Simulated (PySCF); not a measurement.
**NMR parameters of In(OMe2)2H3**

In(OMe2)2H3, C4H15InO2, point group C1.

Geometry:
| atom | x (Å) | y (Å) | z (Å) |
| --- | --- | --- | --- |
| In1 | 0.206 | -0.022 | 0.007 |
| O2 | 0.171 | 0.108 | 2.510 |
| C3 | -1.090 | -0.045 | 3.105 |
| C4 | 0.959 | 1.111 | 3.096 |
| H5 | -1.613 | -0.847 | 2.568 |
| H6 | -1.686 | 0.884 | 3.034 |
| H7 | -0.992 | -0.325 | 4.170 |
| H8 | 0.468 | 2.100 | 3.031 |
| H9 | 1.161 | 0.882 | 4.158 |
| H10 | 1.909 | 1.147 | 2.548 |
| O11 | 0.200 | -0.117 | -2.490 |
| C12 | -1.049 | 0.031 | -3.113 |
| C13 | 1.021 | -1.086 | -3.085 |
| H14 | -1.602 | 0.805 | -2.565 |
| H15 | -1.626 | -0.912 | -3.088 |
| H16 | -0.927 | 0.347 | -4.165 |
| H17 | 0.552 | -2.087 | -3.054 |
| H18 | 1.239 | -0.826 | -4.136 |
| H19 | 1.961 | -1.115 | -2.519 |
| H20 | 1.947 | 0.059 | 0.018 |
| H21 | -0.762 | 1.434 | -0.059 |
| H22 | -0.608 | -1.569 | 0.071 |

GIAO calculations in PySCF 2.14.0 with density-fitted response routines on the PBE0-D3(BJ)/def2-SVP structure: isolated species, scalar relativity only through the core potential, equivalent atoms averaged; basis pcSseg-1 (def2-TZVP on In).

(1) Give the isotropic shieldings (ppm) with KT2, PBE0.

(2) And the chemical shifts, against references computed in the same way?

(3) Which part of the shielding of O2/O11 depends on the functional?

## Answers

(1) 
```csv
atoms,environment,KT2,PBE0
O2/O11,"oxygen bonded to 2 C, In",316.2,330.4
C3/C4/C12/C13,"carbon bonded to O, 3 H",121.7,124.3
H20/H21/H22,hydrogen on a In bonded to 2 O,26.00,26.39
H5/H6/H7/H8/H9/H10/H14/H15/H16/H17/H18/H19,hydrogen on a carbon bonded to O,27.93,28.09
HOMO–LUMO gap (eV),–,5.43,7.55
```

(2) 
```csv
atoms,"nucleus, reference",KT2,PBE0
O2/O11,"¹⁷O, H2O",14.4,4.1
C3/C4/C12/C13,"¹³C, TMS",61.5,60.1
H20/H21/H22,"¹H, TMS",5.18,4.88
H5/H6/H7/H8/H9/H10/H14/H15/H16/H17/H18/H19,"¹H, TMS",3.25,3.18
```

(3) Diamagnetic: KT2 404, PBE0 404 ppm; paramagnetic: KT2 -88, PBE0 -74 ppm. The diamagnetic part, set mainly by inner electrons, hardly moves; the paramagnetic part goes with low-lying magnetically allowed excitations and carries the spread.

In is described by an effective core potential, so it has no shielding of its own here; spin–orbit effects on the atoms bonded to it, which can be large, are absent, and the values of these neighbours are rough. Experimental scales use liquid or dissolved standards, which lie at an offset from isolated H2O (liquid H2O: subtract about 36 ppm).

Wall time of the runs with 22 atoms in the input: PBE0/pcSseg-1 In:def2-TZVP NMR shielding, 2.4 min; KT2/pcSseg-1 In:def2-TZVP NMR shielding, 2.8 min. They ran on one thread of AMD EPYC. The times give a sense of scale, and aren't a controlled comparison. The hosts were shared with other jobs.
